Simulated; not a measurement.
Ionisation ladder of promethium, from Pm I to Pm XXII. Each ion is in the ground configuration listed by NIST, and IE = E(next ion) - E(this ion). Calculated with a radial shooting solver on a logarithmic mesh with Libxc functionals: scalar-relativistic Kohn-Sham, PBE, spin-unpolarised, spherical densities, point nucleus.

species,configuration,E (hartree),"IE, Delta-SCF (eV)",<r> HOMO (bohr),"IE, NIST (eV)",kind,error (eV)
Pm I,[Xe] 4f5 6s2,-10020.5659,5.873,1.07,5.582,exp.,+0.292
Pm II,[Xe] 4f5 6s1,-10020.3500,10.940,1.05,10.94,semi-emp.,+0.002
Pm III,[Xe] 4f5,-10019.9480,23.196,1.04,22.4,semi-emp.,+0.756
Pm IV,[Xe] 4f4,-10019.0955,41.101,0.937,41.2,semi-emp.,-0.069
Pm V,[Xe] 4f3,-10017.5851,70.641,0.872,-,,-
Pm VI,[Kr] 4d10 4f3 5s2 5p5,-10014.9891,84.804,0.855,85,theory,-0.196
Pm VII,[Kr] 4d10 4f3 5s2 5p4,-10011.8726,99.426,0.839,101,theory,-1.574
Pm VIII,[Kr] 4d10 4f3 5s2 5p3,-10008.2187,114.46,0.825,116,theory,-1.5
Pm IX,[Kr] 4d10 4f3 5s2 5p2,-10004.0125,129.86,0.811,138,theory,-8.1
Pm X,[Kr] 4d10 4f3 5s2 5p1,-9999.2403,145.59,0.798,155,theory,-9.4
Pm XI,[Kr] 4d10 4f3 5s2,-9993.8899,168.24,0.785,174,theory,-5.8
Pm XII,[Kr] 4d10 4f2 5s2,-9987.7070,196.04,0.754,202,theory,-6.0
Pm XIII,[Kr] 4d10 4f1 5s2,-9980.5027,225.34,0.727,229,theory,-3.7
Pm XIV,[Kr] 4d10 5s2,-9972.2216,252.67,1.18,248,theory,+4.7
Pm XV,[Kr] 4d10 5s1,-9962.9361,271.96,1.16,269,theory,+3.0
Pm XVI,[Kr] 4d10,-9952.9418,433.22,0.642,430,theory,+3.2
Pm XVII,[Kr] 4d9,-9937.0214,467.52,0.634,462,theory,+5.5
Pm XVIII,[Kr] 4d8,-9919.8402,502.51,0.626,497,theory,+5.5
Pm XIX,[Kr] 4d7,-9901.3732,538.17,0.618,534,theory,+4.2
Pm XX,[Kr] 4d6,-9881.5958,574.48,0.610,569,theory,+5.5
Pm XXI,[Kr] 4d5,-9860.4840,611.43,0.603,609,theory,+2.4
Pm XXII,[Kr] 4d4,-9838.0143,649.01,0.596,651,theory,-2.0

Reference values: NIST Atomic Spectra Database (exp. = measured, semi-emp. = semi-empirical, theory = theoretical value adopted there). Errors are taken from the NIST values before rounding. The ionisation energy per charge of the ion left behind rises most, in proportion, at Pm XVI ([Kr] 4d10), from 18.131 to 27.076 eV. Against the entries that are not theoretical the mean signed error is +2.1 % and the largest +5.2 %. Spin polarisation and multiplet splitting are left out, so open shells lie too high by an amount that depends on their filling. Spin-orbit splitting is averaged out at the scalar-relativistic level.

Beside tabulated values, note that spin-unpolarised runs miss the spin-polarisation part of the exchange energy of open shells. No tabulated value is given for the 4+ ions of Nd, Pm and Eu to Yb, where it belongs to another shell than the one emptied here.

Time and hardware: 23 timed runs behind this needed 0.11 to 3.6 s of wall time each (median 0.14 s), on one thread (processor not recorded).
